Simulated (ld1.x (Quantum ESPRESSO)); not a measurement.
# Transferability test, RRKJ potential for No (Z = 102)

nobelium, norm-conserving RRKJ (Kleinman–Bylander form), made with ld1.x (Quantum ESPRESSO) 7.5 (LDA (PZ), scalar-relativistic). Core [Xe] 4f14 5d10, reference 5f14 6s2 6p6 6d0.5 7s1.5 7p0. Waves: 6s (bound): rc 1.75 bohr; 6d (bound): rc 3.25 bohr; 5f (bound): rc 0.80 bohr; 6p (bound): rc 1.85 bohr. Local part: the p channel. Core correction: a·sin(br)/r model core, default radius (core density twice the valence density).

Occupied shells without a wave of their own: 7s. They enter only through the test configuration that unscreens the potential, and ld1.x also counts them in the model core charge.

Energies are relative to the spin-unpolarised reference configuration 5f14 6s2 6p6 6d0.5 7s1.5 7p0; without spin polarisation the order of configurations can differ from experiment. Spin-polarised rows fill each open shell by Hund’s rule, majority spin first.

ld1.x takes every shell without a wave as core, so the model core holds the 7s electrons as well and exchange and correlation see them twice. This cancels in the reference configuration, but the file is broken for other ones, and its errors say nothing about a proper core correction.

| valence configuration | charge | ΔE all-electron (eV) | error AE − PS (meV) |
| --- | --- | --- | --- |
| 5f14 6s2 6p6 6d0 7s2 7p0 | 0 | -1.962 | +195 |
| 5f14 6s2 6p6 6d0 7s1 7p0 | +1 | 5.206 | -365 |
| 5f14 6s2 6p6 6d0 7s0 7p0 | +2 | 18.415 | -1543 |
| 5f14 6s1 6p6 6d0 7s2 7p0 | +1 | 68.417 | +260 |
| 5f13 6s2 6p6 6d1 7s1 7p0 | +1 | 13.777 | -381 |
| 5f12 6s2 6p6 6d0 7s0 7p0 | +4 | 92.918 | -3049 |
| 5f13 6s2 6p6 6d0 7s0 7p0 | +3 | 47.396 | -2244 |
| 5f14 6s2 6p6 6d0.5 7s1.5 7p0 (spin-polarised) | 0 | -0.095 | -19 |
| 5f14 6s2 6p6 6d0 7s1 7p0 (spin-polarised) | +1 | 5.033 | -418 |

These tests converged, but a pseudo level misses the all-electron one widely, so the file describes the atom poorly there or has found another state: 5f12 6s2 6p6 6d0 7s0 7p0: empty 7p by 17.8 eV; 5f13 6s2 6p6 6d0 7s0 7p0: empty 7p by 12.1 eV.

The potential misses its own reference levels by up to 0.4 eV.

Time and hardware: the run behind this took 3.7 s on one thread (processor not recorded).
